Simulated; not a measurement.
Input (PBE-QIDH/def2-TZVPD):

Input:
```yaml
crystal:
  periodic: [false, false, false]
  atoms:
    - {symbol: K, position_ang: [-0.00000000, -0.00000000, -0.74845923]}
    - {symbol: O, position_ang: [0.00000000, 0.00000000, 1.47370794]}
    - {symbol: H, position_ang: [0.00000000, 0.00000000, 2.43106183]}
basis:
  gaussian:
    orbitals: def2-TZVPD
hamiltonian:
  xc: {name: PBE-QIDH}
magnetization: {spin_polarized: false}
correlation: {electrons: outside_noble_gas}
```

End of the output:

```
integrals: 0.04 GiB planned
664 factors; integrals over basis functions are off by at most 1.3e-3 eV
mean field: 0.23 GiB planned
mean field evaluation 1: about -18369.4016 eV, gradient 5.7e1 eV
mean field evaluation 2: about -18369.4029 eV, gradient 5.7e1 eV
mean field evaluation 4: about -18375.2707 eV, gradient 4.9e0 eV
mean field evaluation 8: about -18375.3263 eV, gradient 1.4e-1 eV
mean field evaluation 16: about -18375.3264 eV, gradient 8.7e-6 eV
mean field evaluation 32: about -18299.0256 eV, gradient 7.5e1 eV
mean field -18375.32636539 eV, -675.2807886845 hartree, gradient 8.7e-6 eV, S^2 0.000000; 1 other end points of the search recorded, 0 dependent functions left out
10 core orbitals not correlated, not the lowest: weight in the atoms' cores, before any rotation towards them, 0.930 or more for the frozen orbitals, at most 0.061 for the correlated occupied ones
reference -18375.32637848 eV, -675.2807891656 hartree; 4, 4 occupied and 71, 71 virtual orbitals, 664 factors
second order -8.28400992 eV of doubles, -0.00000000 eV of singles
Total energy: -18378.08771512 eV, -675.3822664154 hartree
```
